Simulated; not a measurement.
Task: Coherent X-ray form factor from a spherical all-electron density. All-electron calculation, scalar-relativistic Kohn-Sham, LB94 model potential, spin-polarised, spherical densities, finite nucleus; Fermi nuclear charge, rms radius of each element as measured or else 0.836 A^(1/3) + 0.57 fm. Program: a radial shooting solver on a logarithmic mesh with Libxc functionals.

sin(theta)/lambda (1/angstrom)  f0 (electrons)
0.05                                    68.859
0.1                                     68.439
0.15                                    67.751
0.2                                     66.810
0.25                                    65.637
0.3                                     64.258
0.4                                     60.998
0.5                                     57.277
0.6                                     53.337
0.8                                     45.584
1                                       38.764
1.25                                    31.914
1.5                                     26.631
2                                       19.396

The species is in the configuration that NIST lists as its ground one. Which atom or ion scatters so?

Result: The californium ion Cf29+, [Xe] 4f14 5d1. Extrapolating in s^2 from the first two rows gives f0(0) = 69.0, near the electron count 69; among species with that count, the fall with angle is slower the higher Z, and the table is that of Z = 98; from so few rows the species is fixed only to a neighbour or two.

The run behind this took 0.36 s of wall time on one thread (processor not recorded).
